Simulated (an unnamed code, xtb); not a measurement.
One start relaxed at several levels (xtb for GFN2-xTB, else the unnamed code in def2-TZVP; the unnamed code runs unrestricted): Al(Me)Cl, ligands placed rigidly round Al1: bent 90.

```xyz
6

Al    -0.3676    -1.5062    -0.3444
C     -0.0010     0.4835    -0.3240
H     -0.1957     0.9286     0.6575
H     -0.6314     1.0159    -1.0424
H      1.0395     0.7010    -0.5790
Cl     0.1564    -1.6229     1.6322
```
Charge 0, spin multiplicity 2.

Bonds are judged by distance (1.2 times the sum of covalent radii, 1.32 for bridging hydrogen, 1.5 where pieces are held stiffly; atoms across a flat four-ring of two O, N, S or halogen bridges, and doubly bridged s-block atoms, are not joined).

The multiplicity alone is fixed; the levels may sit in different spatial states.

```tsv
level	first stationary point	lowering from it (kcal/mol)	final structure	point group	Al–C bonds (Å)	Al–Cl bonds (Å)	C–H bonds (Å)	lowest mode (cm⁻¹)	rough cost (core-s, shared machine)
GFN2-xTB	minimum	0.0	same bonds, bent, 125°	Cs	2.023	2.050	1.093 to 1.095	58	-
PBE	minimum	0.0	same bonds, bent, 116°	Cs	1.980	2.140	1.098 to 1.102	58	100
B3LYP (VWN5)	minimum	0.0	same bonds, bent, 116°	Cs	[?]	[?]	[?]	62	200
```

Problem. Estimate the withheld B3LYP (VWN5) entries.

Solution. 
- B3LYP (VWN5), Al–C bonds (Å): 1.976
- B3LYP (VWN5), Al–Cl bonds (Å): 2.137
- B3LYP (VWN5), C–H bonds (Å): 1.090 to 1.094

GFN2-xTB: This xTB method has no spin polarisation; the multiplicity only sets the occupations.
PBE, B3LYP (VWN5): At the end point <S²> = 0.75.
